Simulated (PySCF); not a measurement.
**Cost of excited-state runs on `C#[C][Ge@@H]1[CH2]CC[C@@H](C)[CH2]1`, C₈H₁₄Ge**

Molfile (atoms numbered from 1):
```
C8H14Ge
     RDKit          3D

 23 23  0  0  0  0  0  0  0  0999 V2000
    2.9783    0.0997    2.3373 C   0  0  0  0  0  0  0  0  0  0  0  0
    2.5000   -0.2045    1.2764 C   0  0  0  0  0  0  0  0  0  0  0  0
    1.6825   -0.6520   -0.3874 Ge  0  0  2  0  0  4  0  0  0  0  0  0
    1.2543    1.0027   -1.3833 C   0  0  0  0  0  0  0  0  0  0  0  0
    0.0584    1.6753   -0.7155 C   0  0  0  0  0  0  0  0  0  0  0  0
   -1.1736    0.7727   -0.6398 C   0  0  0  0  0  0  0  0  0  0  0  0
   -1.0666   -0.3568    0.3911 C   0  0  1  0  0  0  0  0  0  0  0  0
   -2.4456   -0.9634    0.6484 C   0  0  0  0  0  0  0  0  0  0  0  0
   -0.0960   -1.4495   -0.0563 C   0  0  0  0  0  0  0  0  0  0  0  0
    3.4071    0.3590    3.2638 H   0  0  0  0  0  0  0  0  0  0  0  0
    2.6472   -1.5745   -1.1048 H   0  0  0  0  0  0  0  0  0  0  0  0
    1.0043    0.7497   -2.4155 H   0  0  0  0  0  0  0  0  0  0  0  0
    2.0984    1.6923   -1.4154 H   0  0  0  0  0  0  0  0  0  0  0  0
   -0.2026    2.5808   -1.2723 H   0  0  0  0  0  0  0  0  0  0  0  0
    0.3359    1.9826    0.2971 H   0  0  0  0  0  0  0  0  0  0  0  0
   -2.0341    1.3939   -0.3769 H   0  0  0  0  0  0  0  0  0  0  0  0
   -1.3676    0.3422   -1.6262 H   0  0  0  0  0  0  0  0  0  0  0  0
   -0.6981    0.0721    1.3318 H   0  0  0  0  0  0  0  0  0  0  0  0
   -2.8537   -1.3776   -0.2721 H   0  0  0  0  0  0  0  0  0  0  0  0
   -3.1364   -0.2099    1.0216 H   0  0  0  0  0  0  0  0  0  0  0  0
   -2.3810   -1.7631    1.3836 H   0  0  0  0  0  0  0  0  0  0  0  0
   -0.0511   -2.2351    0.6997 H   0  0  0  0  0  0  0  0  0  0  0  0
   -0.4649   -1.9096   -0.9754 H   0  0  0  0  0  0  0  0  0  0  0  0
  1  2  3  0
  2  3  1  0
  3  4  1  0
  4  5  1  0
  5  6  1  0
  6  7  1  0
  7  8  1  0
  7  9  1  0
  9  3  1  0
  1 10  1  0
  3 11  1  6
  4 12  1  0
  4 13  1  0
  5 14  1  0
  5 15  1  0
  6 16  1  0
  6 17  1  0
  7 18  1  1
  8 19  1  0
  8 20  1  0
  8 21  1  0
  9 22  1  0
  9 23  1  0
M  END
```

PySCF with density fitting, on 1 thread of an Arm Neoverse V2, shared host. Command: `OMP_NUM_THREADS=1 python excited_run.py task.json out`

Question: How long does this run take, and how much memory?
- excited states, wB97X-D/def2-SVP; Tamm-Dancoff; spin-orbit couplings; 8 states; 5 triplets; quadratic response for 4 states; writes grids

Answer: 
| run | level | basis functions | wall time | peak memory (GiB) |
| --- | --- | --- | --- | --- |
| excited states | wB97X-D/def2-SVP | 214 | 75 s | 1.2 |

Times from a shared host are rough.
